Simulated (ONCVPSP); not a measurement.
## Building the ONCV potential for curium (LDA (Perdew-Wang 92), scalar-relativistic).

Input for ONCVPSP 4.0.1:

```
# ATOM AND REFERENCE CONFIGURATION
# atsym  z   nc   nv     iexc    psfile
  Cm 96.00   13    5  -001012      upf
#
#   n    l    f
    1    0    2.00
    2    0    2.00
    2    1    6.00
    3    0    2.00
    3    1    6.00
    3    2   10.00
    4    0    2.00
    4    1    6.00
    4    2   10.00
    4    3   14.00
    5    0    2.00
    5    1    6.00
    5    2   10.00
    5    3    7.00
    6    0    2.00
    6    1    6.00
    6    2    2.00
    7    0    1.00
#
# PSEUDOPOTENTIAL AND OPTIMIZATION
# lmax
    3
#
#   l,   rc,      ep,       ncon, nbas, qcut
    0    2.05    0.00    4    8    5.10
    1    2.20    0.00    4    8    6.60
    2    2.55    0.00    4    8    3.60
    3    1.55    0.00    4    8    9.70
#
# LOCAL POTENTIAL
# lloc, lpopt,  rc(5),   dvloc0
    4    5    1.05    0.00
#
# VANDERBILT-KLEINMAN-BYLANDER PROJECTORs
# l, nproj, debl
    0    2    2.30
    1    2    2.00
    2    1    2.10
    3    2    0.50
#
# MODEL CORE CHARGE
# icmod, fcfact, rcfact
    3    5.00    1.60
#
# LOG DERIVATIVE ANALYSIS
# epsh1, epsh2, depsh
   -4.00    5.00    0.02
#
# OUTPUT GRID
# rlmax, drl
    6.00    0.01
#
# TEST CONFIGURATIONS
# ncnf
    4
# nvcnf
#   n    l    f
    5
    5    3    7.00
    6    0    2.00
    6    1    6.00
    6    2    1.00
    7    0    2.00
#
    5
    5    3    7.00
    6    0    2.00
    6    1    6.00
    6    2    1.00
    7    0    1.00
#
    5
    5    3    7.00
    6    0    2.00
    6    1    6.00
    6    2    1.00
    7    0    0.00
#
    5
    5    3    7.00
    6    0    2.00
    6    1    5.00
    6    2    1.00
    7    0    2.00
#
```

Command:

```bash
oncvpsp.x < Cm.dat > Cm.out
```

Output (shortened: citation, most of the input echo, consistency checks and plot data are left out):

```
ONCVPSP  (Optimized Norm-Conservinng Vanderbilt PSeudopotential)
scalar-relativistic version 4.0.1

#   n    l    f        energy (Ha)
    1    0    2.00    -4.7366426E+03
    2    0    2.00    -9.0045746E+02
    2    1    6.00    -7.3570123E+02
    3    0    2.00    -2.3052439E+02
    3    1    6.00    -1.8530267E+02
    3    2   10.00    -1.4881236E+02
    4    0    2.00    -6.0250444E+01
    4    1    6.00    -4.5516984E+01
    4    2   10.00    -3.1652337E+01
    4    3   14.00    -1.7270261E+01
    5    0    2.00    -1.3734958E+01
    5    1    6.00    -9.0661123E+00
    5    2   10.00    -4.4207914E+00
    5    3    7.00    -2.2724583E-01
    6    0    2.00    -2.0397457E+00
    6    1    6.00    -9.3293397E-01
    6    2    2.00    -6.6427268E-02
    7    0    1.00    -1.6416829E-01

Reference configufation results
  iterations    32
  all-electron total energy (Ha)   -3.12102803D+04

Begin loop to  construct optimized pseudo wave functions
and semi-local pseudopoentials for all angular momenta

Calculating optimized projector #   1

 for l=   0

    Fraction of norm inside rc  0.937561
    Optimizing pswf for qcut=   5.10 a_B^-1,  ecut=  12.99 Ha
    Residual kinetic energy error=  1.19D-04 Ha

    Energy error per electron        Cutoff
         Ha          eV             Ha
         0.01000     0.27211        8.31
         0.00100     0.02721       10.80
         0.00010     0.00272       14.62
         0.00001     0.00027       41.17

Calculating optimized projector #   2

 for l=   0

    Fraction of norm inside rc  0.055690
    Optimizing pswf for qcut=   5.10 a_B^-1,  ecut=  12.99 Ha
    Residual kinetic energy error=  7.80D-05 Ha

    Energy error per electron        Cutoff
         Ha          eV             Ha
         0.01000     0.27211        6.39
         0.00100     0.02721       10.15
         0.00010     0.00272       12.98
         0.00001     0.00027       29.73

   Wellstate for l =  1  n =  8
     eigenvalue =   1.0671
     asymptotic potential =   1.5671
     half-point radius =  4.9126

Calculating optimized projector #   1

 for l=   1

    Fraction of norm inside rc  0.831245
    Optimizing pswf for qcut=   6.60 a_B^-1,  ecut=  21.80 Ha
    Residual kinetic energy error=  2.78D-07 Ha

    Energy error per electron        Cutoff
         Ha          eV             Ha
         0.01000     0.27211        9.60
         0.00100     0.02721       13.74
         0.00010     0.00272       16.63
         0.00001     0.00027       18.89

Calculating optimized projector #   2

 for l=   1

    Fraction of norm inside rc  0.093086
    Optimizing pswf for qcut=   6.60 a_B^-1,  ecut=  21.80 Ha
    Residual kinetic energy error=  1.27D-06 Ha

    Energy error per electron        Cutoff
         Ha          eV             Ha
         0.01000     0.27211        8.90
         0.00100     0.02721       14.06
         0.00010     0.00272       17.35
         0.00001     0.00027       19.75

Calculating optimized projector #   1

 for l=   2

    Fraction of norm inside rc  0.372397
    Optimizing pswf for qcut=   3.59 a_B^-1,  ecut=   6.46 Ha
    Residual kinetic energy error=  1.59D-04 Ha

    Energy error per electron        Cutoff
         Ha          eV             Ha
         0.01000     0.27211        3.85
         0.00100     0.02721        5.34
         0.00010     0.00272        7.21
         0.00001     0.00027       16.44

   Wellstate for l =  3  n =  6
     eigenvalue =   0.2728
     asymptotic potential =   0.7728
     half-point radius =  9.1636

Calculating optimized projector #   1

 for l=   3

    Fraction of norm inside rc  0.770536
    Optimizing pswf for qcut=   9.69 a_B^-1,  ecut=  46.99 Ha
    Residual kinetic energy error=  1.40D-04 Ha

    Energy error per electron        Cutoff
         Ha          eV             Ha
         0.01000     0.27211       36.67
         0.00100     0.02721       42.44
         0.00010     0.00272       49.89
         0.00001     0.00027      113.11

Calculating optimized projector #   2

 for l=   3

    Fraction of norm inside rc  0.016607
    Optimizing pswf for qcut=   9.69 a_B^-1,  ecut=  46.99 Ha
    Residual kinetic energy error=  5.54D-06 Ha

    Energy error per electron        Cutoff
         Ha          eV             Ha
         0.01000     0.27211       24.68
         0.00100     0.02721       33.88
         0.00010     0.00272       40.75
         0.00001     0.00027       45.82

Construct Vanderbilt / Kleinmman-Bylander projectors

B matrix Hermiticity error, ll=   0
   1   2    2.0799E-04

  Orthonormal projector coefficients  1.7369E+01  1.5768E+00

B matrix Hermiticity error, ll=   1
   1   2   -2.2058E-04

  Orthonormal projector coefficients  1.2905E+01  1.1002E+00

B matrix Hermiticity error, ll=   3
   1   2    3.7185E-05

  Orthonormal projector coefficients -5.6399E+00 -3.4529E+00

Model core correction analysis
  based on d2Exc/dn_idn_j

d2excae - all-electron derivatives

   -1.485829D-02   -1.454725D-02   -1.108961D-02   -3.774244D-03
   -2.086412D-03
   -1.454714D-02   -1.981184D-02   -1.608719D-02   -4.277872D-03
   -1.542827D-03
   -1.108948D-02   -1.608716D-02   -1.766356D-02   -8.158306D-03
   -3.665159D-03
   -3.774105D-03   -4.277863D-03   -8.158177D-03   -1.519840D-02
   -1.652105D-02
   -2.086144D-03   -1.542797D-03   -3.664776D-03   -1.651676D-02
   -2.190052D-02

d2excps - pseudofunction derivatives with no core correction

   -2.942132D-02   -2.517312D-02   -1.635166D-02   -4.488261D-03
   -2.902844D-03
   -2.517328D-02   -2.561656D-02   -1.849166D-02   -4.872567D-03
   -2.085217D-03
   -1.635174D-02   -1.849169D-02   -1.944926D-02   -8.637070D-03
   -3.842575D-03
   -4.488153D-03   -4.872578D-03   -8.636958D-03   -1.530897D-02
   -1.655551D-02
   -2.902629D-03   -2.085262D-03   -3.842195D-03   -1.655122D-02
   -2.195314D-02

rms 2nd derivative error    4.672988E-03

rmatch, rhocmatch    1.0327   11.2057

Teter function model core charge with specified parameters

d2excps - pseudofunction derivatives with core correction

   -1.581280D-02   -1.407142D-02   -1.055381D-02   -3.601827D-03
   -2.116760D-03
   -1.407141D-02   -1.453719D-02   -1.238583D-02   -3.793950D-03
   -1.356553D-03
   -1.055375D-02   -1.238577D-02   -1.458950D-02   -7.538683D-03
   -3.533566D-03
   -3.601687D-03   -3.793912D-03   -7.538505D-03   -1.496990D-02
   -1.648643D-02
   -2.116492D-03   -1.356514D-03   -3.533178D-03   -1.648215D-02
   -2.187663D-02

rms 2nd derivative error    1.650051E-03

Pseudoatom total energy  -96.795386

Diagnostic tests using Vanderbilt-Kleinman-Bylander pseudopotentials
  1 or more projectors used as specified by nproj input data

   l    rcore       rmatch      e in        delta e   norm test  slope test

   0   2.0547039   2.1170891  -2.0397457   0.0000013   1.0001806   1.0001755
   0   2.0547039   2.1170891  -0.1641683   0.0000024   1.0000360   1.0000300

   1   2.2076235   2.2746517  -0.9329340  -0.0000005   1.0001246   1.0001326
   1   2.2076235   2.2746517   1.0670660   0.0000221   1.0002461   1.0002461

   2   2.5637432   2.6415840  -0.0664273   0.0000006   1.0000021   1.0000032

   3   1.5511155   1.5982108  -0.2272458  -0.0000026   1.0002246   1.0002169
   3   1.5511155   1.5982108   0.2727542  -0.0000085   1.0003793   1.0003793

 Testing for bound ghosts
   n   l    E NL Schr. Eq   E Basis Diag.   E Cutoff

       0                      -10.240948     62.65  WARNING - GHOST(-)
   1   0       -2.039744       -2.039742     62.65
   2   0       -0.164166       -0.128712     62.65

       1                       -3.102889     62.28  WARNING - GHOST(-)
   2   1       -0.932934       -0.932924     62.28

       2                       -1.005846     39.13  WARNING - GHOST(-)
   3   2       -0.066427       -0.060359     39.13

   4   3       -0.227248       -0.225694    161.68

 Testing for highly-localized positive-energy ghosts
       l    <radius>/rc     E Basis Diag.   E Cutoff

Test configuration 0

   n   l     f        eae           eps        diff
   1   0  2.0000-4736.64256881
   2   0  2.0000 -900.45745688
   2   1  6.0000 -735.70122847
   3   0  2.0000 -230.52438859
   3   1  6.0000 -185.30266886
   3   2 10.0000 -148.81235902
   4   0  2.0000  -60.25044418
   4   1  6.0000  -45.51698426
   4   2 10.0000  -31.65233656
   4   3 14.0000  -17.27026117
   5   0  2.0000  -13.73495825
   5   1  6.0000   -9.06611228
   5   2 10.0000   -4.42079137
   5   3  7.0000   -0.22724583   -0.22724838   -2.55D-06
   6   0  2.0000   -2.03974568   -2.03974434    1.34D-06
   6   1  6.0000   -0.93293397   -0.93293444   -4.72D-07
   6   2  2.0000   -0.06642727   -0.06642668    5.85D-07
   7   0  1.0000   -0.16416829   -0.16416588    2.42D-06

    Total energies and differences
      AE_ref= -3.12102803D+04  AE_tst= -3.12102803D+04  dif=  0.00D+00
      PS_ref= -9.67953860D+01  PS_tst= -9.67953860D+01  dif=  4.26D-14
      PSP excitation error= -4.26D-14

Test configuration 1

   n   l     f        eae           eps        diff
   1   0  2.0000-4736.66744957
   2   0  2.0000 -900.48388226
   2   1  6.0000 -735.72765825
   3   0  2.0000 -230.55023761
   3   1  6.0000 -185.32850932
   3   2 10.0000 -148.83836721
   4   0  2.0000  -60.27626187
   4   1  6.0000  -45.54282625
   4   2 10.0000  -31.67822337
   4   3 14.0000  -17.29608407
   5   0  2.0000  -13.76116688
   5   1  6.0000   -9.09253961
   5   2 10.0000   -4.44773792
   5   3  7.0000   -0.25438686   -0.25341215    9.75D-04
   6   0  2.0000   -2.06834934   -2.06735473    9.95D-04
   6   1  6.0000   -0.95928847   -0.95976512   -4.77D-04
   6   2  1.0000   -0.07999089   -0.08033454   -3.44D-04
   7   0  2.0000   -0.17289390   -0.17276805    1.26D-04

    Total energies and differences
      AE_ref= -3.12102803D+04  AE_tst= -3.12103756D+04  dif= -9.54D-02
      PS_ref= -9.67953860D+01  PS_tst= -9.68906481D+01  dif= -9.53D-02
      PSP excitation error= -1.00D-04

Test configuration 2

   n   l     f        eae           eps        diff
   1   0  2.0000-4736.90767035
   2   0  2.0000 -900.72309787
   2   1  6.0000 -735.96688342
   3   0  2.0000 -230.78908627
   3   1  6.0000 -185.56735734
   3   2 10.0000 -149.07718957
   4   0  2.0000  -60.51521491
   4   1  6.0000  -45.78178748
   4   2 10.0000  -31.91716935
   4   3 14.0000  -17.53498864
   5   0  2.0000  -14.00006567
   5   1  6.0000   -9.33148654
   5   2 10.0000   -4.68676251
   5   3  7.0000   -0.49315970   -0.49271182    4.48D-04
   6   0  2.0000   -2.30790466   -2.30720093    7.04D-04
   6   1  6.0000   -1.19813417   -1.19844832   -3.14D-04
   6   2  1.0000   -0.29738338   -0.29770084   -3.17D-04
   7   0  1.0000   -0.37418333   -0.37410591    7.74D-05

    Total energies and differences
      AE_ref= -3.12102803D+04  AE_tst= -3.12101045D+04  dif=  1.76D-01
      PS_ref= -9.67953860D+01  PS_tst= -9.66194005D+01  dif=  1.76D-01
      PSP excitation error= -1.57D-04

Test configuration 3

   n   l     f        eae           eps        diff
   1   0  2.0000-4737.18529059
   2   0  2.0000 -900.99924024
   2   1  6.0000 -736.24304069
   3   0  2.0000 -231.06449231
   3   1  6.0000 -185.84275868
   3   2 10.0000 -149.35257794
   4   0  2.0000  -60.79074057
   4   1  6.0000  -46.05732162
   4   2 10.0000  -32.19268033
   4   3 14.0000  -17.81042179
   5   0  2.0000  -14.27542766
   5   1  6.0000   -9.60691509
   5   2 10.0000   -4.96231652
   5   3  7.0000   -0.76787984   -0.76822611   -3.46D-04
   6   0  2.0000   -2.58394839   -2.58368205    2.66D-04
   6   1  6.0000   -1.47197761   -1.47212575   -1.48D-04
   6   2  1.0000   -0.54360776   -0.54385002   -2.42D-04

    Total energies and differences
      AE_ref= -3.12102803D+04  AE_tst= -3.12096216D+04  dif=  6.59D-01
      PS_ref= -9.67953860D+01  PS_tst= -9.61362882D+01  dif=  6.59D-01
      PSP excitation error= -3.90D-04

Test configuration 4

psatom: WARNING lschvkbb convergence error n,l,iter=   3   2  49
ea(ii),et,emin,emax -3.358246E-01 -3.439339E-01 -3.439339E-01 -3.439339E-01
run_config: WARNING for fully non-local PS atom, stg. 1
 WARNING no output for configuration 5
```

Note: ghosts flagged at negative energy: s at -278.7 eV, p at -84.4 eV, d at -27.4 eV; no localised positive-energy state flagged. A true bound ghost makes a file unfit for plane-wave use.

The run took about 11 s on one core of a shared server CPU.
